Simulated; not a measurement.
A nudged elastic band was laid between two geometries of C3H9NSi (14 atoms, charge 0, multiplicity 1).

Level of theory: RKS PBE0-D4/def2-SVP.

- movable images: 9
- climbing image: yes
- spring: 5.0 eV/Å²
- optimiser: quadratic models (default)
- start path: through a guess of the saddle point
- force threshold: 0.05 eV/Å
- iteration limit: 57
- end points: relaxed

Initial state:

```xyz
14
Properties=species:S:1:pos:R:3
C -1.642 0.792 0.789
C -0.342 0.990 0.023
C 0.176 -0.303 -0.566
N 0.677 -1.294 0.414
Si 1.947 -0.832 -0.685
H -2.442 0.414 0.131
H -1.496 0.058 1.597
H -1.997 1.731 1.242
H 0.421 1.414 0.697
H -0.479 1.721 -0.792
H -0.480 -0.708 -1.357
H 0.218 -2.199 0.450
H 3.091 -0.081 -0.109
H 2.336 -1.733 -1.804
```

Final state:

```xyz
14
Properties=species:S:1:pos:R:3
C -1.444 0.670 0.776
C -0.190 0.902 -0.060
C 0.262 -0.293 -0.861
N 0.823 -1.409 -0.051
Si 2.047 -0.710 -1.471
H -2.303 0.401 0.141
H -1.304 -0.150 1.501
H -1.721 1.567 1.350
H 0.646 1.235 0.581
H -0.360 1.732 -0.766
H -0.537 -0.686 -1.507
H 0.360 -2.312 -0.118
H 2.685 0.199 -0.405
H 1.024 -1.177 0.919
```

Q: Which bonds break or form, and what moves?

A: Bonds broken: Si5–H14. Bonds formed: N4–H14.

Q: What energy profile does the band end with?

A: It converged. The highest image is number 5 of 0 to 10, 42.6 kcal/mol above the first end and 38.0 kcal/mol above the last; the last end lies 4.6 kcal/mol above the first. A vibrational analysis at the climbing image gives one clearly imaginary mode, 1131i cm⁻¹: a first-order saddle point. The orbitals stay closed-shell, which can raise the energy where a bond breaks towards radicals; this wasn't checked here.

```tsv
image	path coordinate (Å)	energy (kcal/mol)	Si5–H14 (Å)	N4–H14 (Å)
0	0.00	0.0	1.49	2.80
1	0.48	0.9	1.48	2.77
2	0.96	5.0	1.48	2.65
3	1.44	16.7	1.46	2.35
4	1.92	31.7	1.49	1.99
5	2.41	42.6	1.59	1.48
6	2.86	28.8	1.89	1.09
7	3.31	19.8	2.13	1.03
8	3.76	10.6	2.38	1.01
9	4.21	5.4	2.58	1.02
10	4.66	4.6	2.64	1.02
```

Q: What is the geometry of the highest image?

A: 
```xyz
14
Properties=species:S:1:pos:R:3
C -1.542 0.780 0.805
C -0.239 0.900 0.026
C 0.145 -0.402 -0.647
N 0.664 -1.387 0.206
Si 2.009 -0.539 -1.265
H -2.379 0.487 0.151
H -1.449 0.019 1.595
H -1.811 1.734 1.283
H 0.577 1.202 0.701
H -0.324 1.689 -0.741
H -0.573 -0.737 -1.411
H 0.333 -2.309 -0.093
H 2.627 0.379 -0.216
H 1.949 -1.845 -0.365
```

Q: What are the harmonic wavenumbers there?

A: 1131i, 99, 201, 240, 328, 363, 456, 531, 640, 726, 784, 818, 904, 972, 1032, 1062, 1100, 1183, 1226, 1281, 1322, 1345, 1390, 1442, 1449, 1466, 1478, 1977, 2063, 3051, 3068, 3101, 3124, 3145, 3156, 3507 cm⁻¹.

Run time: 3 min on 2 threads of Intel(R) Xeon(R) 6975P-C (Granite Rapids), with other jobs on the host, peak memory 0.31 GiB.
